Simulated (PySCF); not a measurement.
## Telling isomers of C3H8F2OSi3 apart by NMR

One conformer, fast rotation and ring inversion assumed for equivalent nuclei, isolated molecule, no relativistic terms. Geometry from GFN2-xTB; GIAO PBE0/pcSseg-1 shieldings; PySCF.

Referencing at the same level of theory: $^{1}$H, $^{13}$C vs TMS. Splittings of carbon signals by F and P are missing where no couplings were computed. Where no couplings were computed, multiplicities follow the n + 1 count of equivalent neighbours, and m marks all less simple cases (inequivalent or close neighbours, rings, F or P nearby). Shifts are as computed. Against solution values, carbons near 30 ppm lie about +3 ppm off and those near 130 ppm about +5 ppm. Of 1211 compounds with measured shifts, 218 miss one by over three times the rms of a fit or turn the order of signals round; such compounds aren't used in these exercises.

(1) Tabulate the signals of `C=C(F)[Si]1(CF)[SiH2]O[SiH2]1`, `O=CC(F)(F)[Si@@H]1C[SiH2][SiH2]1` and their relative energies.

(2) What is the quickest way to tell C=C(F)[Si]1(CF)[SiH2]O[SiH2]1 from O=CC(F)(F)[Si@@H]1C[SiH2][SiH2]1?

Answers

(1) 
```json
{"SMILES": "C=C(F)[Si]1(CF)[SiH2]O[SiH2]1", "carbon types": "1×C 2×CH2", "δC": "178.5, 118.8, 81.0", "δH": "6.05 (m, 2H), 6.05 (m, 1H), 5.93 (m, 2H), 5.50 (m, 1H), 5.38 (m, 2H)", "E rel. (kcal/mol)": "0.0"}
{"SMILES": "O=CC(F)(F)[Si@@H]1C[SiH2][SiH2]1", "carbon types": "1×C 1×CH 1×CH2", "δC": "198.5, 131.4, -1.6", "δH": "10.02 (m, 1H), 5.06 (m, 1H), 4.72 (m, 1H), 4.71 (m, 1H), 4.68 (m, 1H), 4.66 (m, 1H), 1.12 (m, 1H), 0.55 (m, 1H)", "E rel. (kcal/mol)": "27.0"}
```

Energies are electronic energies at PBE0/pcSseg-1 on these geometries, without zero-point or thermal terms, each for the one conformer computed, which needn't be the lowest.

(2) Both give the same number of carbon signals, but DEPT or the intensities differ. The first has a terminal =CH2 carbon at 118.8 ppm, the second an aldehyde carbonyl carbon (CH) at 198.5 ppm. Their most deshielded carbons lie at 178.5 and 198.5 ppm. In the proton spectra the most deshielded non-exchanging signals are 6.05 (m, 2H) and 10.02 (m, 1H).

Run times: of two timed runs behind this (PBE0/pcSseg-1 NMR shielding; inputs of 17 atoms), the shorter needed 71 s of wall time and the longer 77 s, on one thread of Arm Neoverse N1. The hosts were shared with other jobs.
